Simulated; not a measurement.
Two isomers of CH7AlOSSi: A = `C[S][Al]([OH])[SiH3]`, B = `[AlH2][O]CS[SiH3]`.

Gas-phase electronic energies from the program, PBE0-D4/def2-TZVP geometries. CBS: MP2 limit from def2 TZ/QZ plus the TZ coupled-cluster correction, frozen cores. Functionals use def2-TZVPP. B3LYP here is the variant with VWN-RPA as its local correlation; programs differ in this. Each species was taken in one conformer, which may not be the lowest. Close contacts that the SMILES don't draw, and that count in the energies: S···Al 2.50 Å in `[AlH2][O]CS[SiH3]`.

Which isomer does CCSD(T)/CBS put lower? Give the gap. (Best estimate.)

The program gave: A, by 133.5 kJ/mol.

Give E(B) − E(A) in kJ/mol with B3LYP, ωB97M-V, B2PLYP, CCSD/def2-TZVPP, HF/def2-TZVPP, CCSD(T)/def2-TZVPP, r2SCAN-D4. (Best estimate.)

Computed: B3LYP 138.0, ωB97M-V 121.8, B2PLYP 134.8, CCSD/def2-TZVPP 136.0, HF/def2-TZVPP 135.3, CCSD(T)/def2-TZVPP 132.2, r2SCAN-D4 126.0. None reverses the order clearly.

Largest T1 diagnostic: 0.013.

The D4 term adds −10.4 kJ/mol with B3LYP and −5.0 kJ/mol with PBE0; it sums over pairs of atoms, weighted by their polarisabilities, and B3LYP, whose exchange is more repulsive, gets the larger term. In def2-TZVPP, CCSD(T) changes the Hartree–Fock value by −3.0 kJ/mol (the triples alone add −3.7 kJ/mol) and MP2 changes it by −5.1 kJ/mol.

Wall times of runs on species here (12 atoms): PBE0-D4/def2-TZVPP single point (2 runs), 3.9 to 4.9 s each; r2SCAN-D4/def2-TZVPP single point (2 runs), 5.5 to 7.5 s each; PBE0-D4/def2-TZVP relaxation (2 runs), 25 to 57 s each; CCSD(T)/def2-TZVPP single point (2 runs), 3.1 to 4.1 min each. They ran on 4 threads of Arm Neoverse V1 or Arm Neoverse V2. The hosts were shared with other jobs. The program was a development build.
